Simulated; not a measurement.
Calculated with an electronic-structure code (gas phase, PBE0-D4/def2-TZVP geometries, no zero-point term in ΔE). CBS: MP2 limit from def2 TZ/QZ plus the TZ coupled-cluster correction, frozen cores. DFT in def2-TZVPP. For Ga, Se outer-core shells are correlated without core-valence functions, which leaves a few kJ/mol of doubt a bond. Scalar relativity is left out up to krypton. Each species was taken in one conformer, which may not be the lowest.

Consider the formal exchange of groups at the Se–Ga bond: `[CH3][Ga]([CH3])[SeH]` + `C=C(F)[SiH3]` → `C=C(F)[SiH2][SeH]` + `[CH3][GaH][CH3]`.

`[CH3][Ga]([CH3])[SeH]`:

Z-matrix (Å, degrees):
```
C
Ga 1 1.965
H 1 1.094 2 109.3
H 1 1.091 2 111.4 3 -119.1
H 1 1.092 2 111.2 3 118.9
C 2 1.965 1 126.5 3 -88.9
Se 2 2.343 1 118.2 3 90.2
H 6 1.093 2 110.0 1 -61.0
H 6 1.093 2 110.1 1 57.1
H 6 1.090 2 112.0 1 178.1
H 7 1.468 2 93.8 1 0.9
```

`C=C(F)[SiH3]`:

```xyz
9

C    -0.550   -0.028    1.477
C    -0.365   -0.508    0.257
F    -0.894   -1.713   -0.062
Si    0.580    0.312   -1.141
H    -1.114   -0.576    2.224
H    -0.132    0.933    1.743
H     1.092    1.609   -0.635
H     1.706   -0.558   -1.564
H    -0.323    0.529   -2.299
```

`C=C(F)[SiH2][SeH]`:

Z-matrix (Å, degrees):
```
Si
Se 1 2.273
C 1 1.874 2 112.2
H 1 1.483 2 112.3 3 -119.6
H 1 1.482 2 104.3 3 119.7
H 2 1.469 1 92.8 3 62.2
F 3 1.349 1 115.4 2 60.7
C 3 1.325 1 125.1 2 -119.0
H 8 1.084 3 121.8 1 179.8
H 8 1.082 3 119.6 1 -0.3
```

`[CH3][GaH][CH3]`:

```xyz
10

C     0.781    0.549   -1.436
Ga    0.585    0.068    0.466
C    -1.144   -0.591    1.146
H     0.989   -0.359   -2.013
H     1.605    1.243   -1.608
H    -0.139    0.979   -1.837
H     1.814    0.212    1.447
H    -1.782    0.266    1.388
H    -1.036   -1.186    2.054
H    -1.673   -1.181    0.393
```

Question: Is it downhill or uphill in electronic energy at CCSD(T)/CBS, and by how much? (Best estimate.)

Answer: Computed: Uphill: ΔE = +15.1 kcal/mol.

Question: What do these levels give: PBE, r2SCAN, MP2/def2-TZVPP, CCSD(T)/def2-TZVPP, HF/def2-QZVPP, CCSD/CBS(def2)? (Estimate.)

Answer: Computed: PBE 14.4, r2SCAN 14.8, MP2/def2-TZVPP 15.7, CCSD(T)/def2-TZVPP 15.8, HF/def2-QZVPP 16.0, CCSD/CBS(def2) 15.1 kcal/mol.

Largest T1 diagnostic among the species: 0.013.

Wall-clock times of runs on species here (9 to 11 atoms): PBE0-D4/def2-TZVPP single point (4 runs), 1.9 to 4.3 s each; MP2/def2-QZVPP single point (4 runs), 15 to 33 s each; PBE0-D4/def2-TZVP relaxation (4 runs), 22 s to 2 min each; PBE0-D4/def2-TZVP vibrational analysis (3 runs), 84 s to 3.7 min each; CCSD(T)/def2-TZVPP single point (4 runs), 32 s to 5.6 min each. They ran on 2 to 4 threads of Arm Neoverse V1 or Arm Neoverse V2 (where recorded). Some hosts were shared, and the program was a development build.
